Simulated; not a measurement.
Results of a calculation; reference values are marked as such.
Problem. The table gives one normalised radial function P(r) = r R(r) of Mt3+ in [Rn] 5f13 6d5 7s2 (r in bohr). Code: a radial shooting solver on a logarithmic mesh with Libxc functionals. Model: scalar-relativistic Kohn-Sham, PBEsol, spin-polarised, spherical densities, finite nucleus; open shells are filled with parallel spins first (spin-orbit coupling, left out, can overturn this in heavy ions); Fermi nuclear charge, rms radius 6.02 fm (estimated from 0.836 A^(1/3) + 0.57 fm).

| r | P |
|---|---|
| 0.0005361 | 0.0021 |
| 0.0007265 | 0.0033 |
| 0.0009926 | 0.0053 |
| 0.001345 | 0.0085 |
| 0.001823 | 0.0134 |
| 0.002491 | 0.0213 |
| 0.003376 | 0.0332 |
| 0.004575 | 0.0509 |
| 0.0062 | 0.0766 |
| 0.00847 | 0.1125 |
| 0.01148 | 0.1559 |
| 0.01556 | 0.2005 |
| 0.02125 | 0.2291 |
| 0.02881 | 0.2090 |
| 0.03904 | 0.1076 |
| 0.05291 | -0.0776 |
| 0.07228 | -0.2699 |
| 0.09796 | -0.2830 |
| 0.1328 | -0.0058 |
| 0.1814 | 0.3690 |
| 0.2458 | 0.3300 |
| 0.3331 | -0.2274 |
| 0.4515 | -0.6099 |
| 0.6168 | -0.1262 |
| 0.8359 | 0.7469 |
| 1.133 | 1.0985 |
| 1.548 | 0.7726 |
| 2.098 | 0.3183 |
| 2.843 | 0.0746 |
| 3.853 | 0.0087 |
| 5.263 | 0.0004 |
| 7.133 | 0.0000 |

Which n and l does it have? It may be an empty orbital.

Solution. n = 6, l = 1: the number of nodes gives n - l - 1 = 4, the rise at small r (about r^(l+1), flatter next to the nucleus through relativity) gives l, and the extent must fit the shell. The curve is that of 6p down; the table hardly tells the two spins apart. 6p down: eigenvalue -86.448 eV, 4 radial nodes at r = 0.0471, 0.133, 0.299, 0.645 bohr, <r> = 1.22 bohr, 90 % of the charge inside 1.74 bohr.

Cost: the run behind this took 0.47 s of wall time on one thread (processor not recorded).
